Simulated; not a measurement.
Calculated with an electronic-structure code (gas phase, PBE0-D4/def2-TZVP geometries, no zero-point term in ΔE). CCSD(T)/CBS adds triple-zeta CCSD(T) − MP2 to the extrapolated MP2 energy (def2 sets, frozen cores). def2 core potentials past Kr. For Hf, Se outer-core shells are correlated without core-valence functions, which leaves a few kJ/mol of doubt a bond. Scalar relativity is left out up to krypton. One conformer a species, not always the lowest.

Consider the redistribution: `CO[SiH](F)[Se]C` + `C[O][Hf]([F])([Cl])[S]C` → `CO[SiH](F)SC` + `C[O][Hf]([F])([Cl])[Se]C`.

`CO[SiH](F)[Se]C`:

Cartesian coordinates in Å:
```
C -1.007 1.430 -1.891
O -1.058 1.549 -0.485
Si -0.594 0.422 0.584
F -0.920 1.037 2.013
Se 1.597 -0.027 0.323
C 1.578 -1.718 1.315
H -1.698 0.658 -2.246
H -1.304 2.388 -2.319
H 0.002 1.184 -2.235
H -1.366 -0.841 0.486
H 1.586 -1.523 2.385
H 0.705 -2.306 1.039
H 2.481 -2.253 1.029
```

`C[O][Hf]([F])([Cl])[S]C`:

Cartesian coordinates in Å:
```
C 1.576 1.512 -0.936
O 1.116 0.229 -0.649
Hf 0.363 -1.467 -0.297
F 0.944 -1.996 1.442
Cl 0.948 -3.020 -1.964
S -2.048 -1.221 -0.234
C -1.999 -0.078 1.195
H 2.075 1.939 -0.061
H 2.289 1.479 -1.764
H 0.741 2.159 -1.217
H -2.658 -0.469 1.969
H -2.342 0.905 0.878
H -1.003 0.030 1.637
```

`CO[SiH](F)SC`:

Z-matrix (Å, degrees):
```
C
O 1 1.414
H 1 1.093 2 110.4
H 1 1.094 2 111.6 3 121.3
H 1 1.090 2 108.0 3 -119.0
Si 2 1.617 1 127.4 3 -79.3
S 6 2.113 2 109.4 1 -54.4
F 6 1.600 2 111.6 1 64.8
H 6 1.474 2 107.4 1 -179.1
C 7 1.820 6 99.1 2 168.7
H 10 1.089 7 106.5 6 179.6
H 10 1.088 7 110.8 6 -61.6
H 10 1.090 7 111.2 6 61.3
```

`C[O][Hf]([F])([Cl])[Se]C`:

```xyz
13

C    -1.463   -1.160   -1.558
O    -1.141   -0.058   -0.769
Hf   -0.606    1.437    0.247
F    -1.225    1.156    2.026
Cl   -1.363    3.450   -0.706
Se    1.961    1.462    0.325
C     2.086   -0.249    1.303
H    -1.861   -1.967   -0.936
H    -2.216   -0.884   -2.301
H    -0.572   -1.522   -2.080
H     1.398   -0.271    2.146
H     3.106   -0.312    1.677
H     1.894   -1.080    0.627
```

```csv
species,HF/def2-QZVPP energy (Eh)
`CO[SiH](F)[Se]C`,-2943.21871
`C[O][Hf]([F])([Cl])[S]C`,-1158.50133
`CO[SiH](F)SC`,-940.88611
`C[O][Hf]([F])([Cl])[Se]C`,-3160.84023
```

Problem. Work out ΔE.

Solution. ΔE = (-940.88611) + (-3160.84023) − (-2943.21871) − (-1158.50133) = -0.00630 Eh = -16.5 kJ/mol. CCSD(T)/CBS gives -10.9 kJ/mol.

Largest T1 diagnostic among the species: 0.015.

In def2-TZVPP, CCSD(T) changes the Hartree–Fock value by +5.0 kJ/mol (the triples alone add +0.6 kJ/mol) and MP2 changes it by +4.6 kJ/mol.

Wall times of runs on species here (13 atoms): PBE0-D4/def2-TZVPP single point (4 runs), 2.4 to 7.5 s each; MP2/def2-QZVPP single point (4 runs), 9 to 12 s each; CCSD(T)/def2-TZVPP single point (4 runs), 12 to 41 s each; PBE0-D4/def2-TZVP relaxation (4 runs), 32 s to 3.2 min each; PBE0-D4/def2-TZVP vibrational analysis, 2.9 min. They ran on one NVIDIA H100 GPU, with 2 threads of AMD EPYC 7R13 (where recorded). Some hosts and some GPUs were shared, and the program was a development build.
